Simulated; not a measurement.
All-electron atom: neutral uranium in [Rn] 5f3 7s2 7d1 (not the ground configuration). Calculated with a radial shooting solver on a logarithmic mesh with Libxc functionals: Dirac Kohn-Sham, PBE, spin-unpolarised, spherical densities, point nucleus; open shells fill j = l - 1/2 first.

Unscreened Slater integrals over Kohn-Sham orbitals (cm^-1). Large and small components are both included. Empty in this configuration: 5f7/2.

\begin{tabular}{lr}
integral & value \\ \hline
F0(7d3/2,7d3/2) & 17671 \\
F2(7d3/2,7d3/2) & 9722.5 \\
F0(7d3/2,7s1/2) & 22203 \\
G2(7d3/2,7s1/2) & 830.78 \\
F0(7d3/2,5f5/2) & 23138 \\
F2(7d3/2,5f5/2) & 1635.9 \\
G1(7d3/2,5f5/2) & 574.33 \\
G3(7d3/2,5f5/2) & 475.73 \\
F0(7d3/2,6p3/2) & 22980 \\
F2(7d3/2,6p3/2) & 2195.3 \\
G1(7d3/2,6p3/2) & 1276.9 \\
G3(7d3/2,6p3/2) & 849.74 \\
F0(7d3/2,5f7/2) & 23120 \\
F2(7d3/2,5f7/2) & 1692.2 \\
G3(7d3/2,5f7/2) & 493.08 \\
G5(7d3/2,5f7/2) & 382.48 \\
F0(7s1/2,7s1/2) & 52945 \\
F0(7s1/2,5f5/2) & 66119 \\
G3(7s1/2,5f5/2) & 5039.1 \\
F0(7s1/2,6p3/2) & 64195 \\
G1(7s1/2,6p3/2) & 7696.9 \\
F0(7s1/2,5f7/2) & 65898 \\
G3(7s1/2,5f7/2) & 5384.6 \\
F0(5f5/2,5f5/2) & 138990 \\
F2(5f5/2,5f5/2) & 67702 \\
F4(5f5/2,5f5/2) & 43637 \\
F0(5f5/2,6p3/2) & 116040 \\
F2(5f5/2,6p3/2) & 52677 \\
G2(5f5/2,6p3/2) & 37151 \\
G4(5f5/2,6p3/2) & 26991 \\
F0(5f5/2,5f7/2) & 136960 \\
F2(5f5/2,5f7/2) & 66572 \\
F4(5f5/2,5f7/2) & 42865 \\
G2(5f5/2,5f7/2) & 66504 \\
G4(5f5/2,5f7/2) & 42831 \\
G6(5f5/2,5f7/2) & 31219 \\
F0(6p3/2,6p3/2) & 105170 \\
F2(6p3/2,6p3/2) & 57486 \\
F0(6p3/2,5f7/2) & 114930 \\
F2(6p3/2,5f7/2) & 52782 \\
G2(6p3/2,5f7/2) & 38115 \\
G4(6p3/2,5f7/2) & 27545 \\
F0(5f7/2,5f7/2) & 135000 \\
F2(5f7/2,5f7/2) & 65531 \\
F4(5f7/2,5f7/2) & 42162 \\
F6(5f7/2,5f7/2) & 30719 \\
\end{tabular}

The calculation behind this took 0.31 s (wall time) on one thread (processor not recorded).
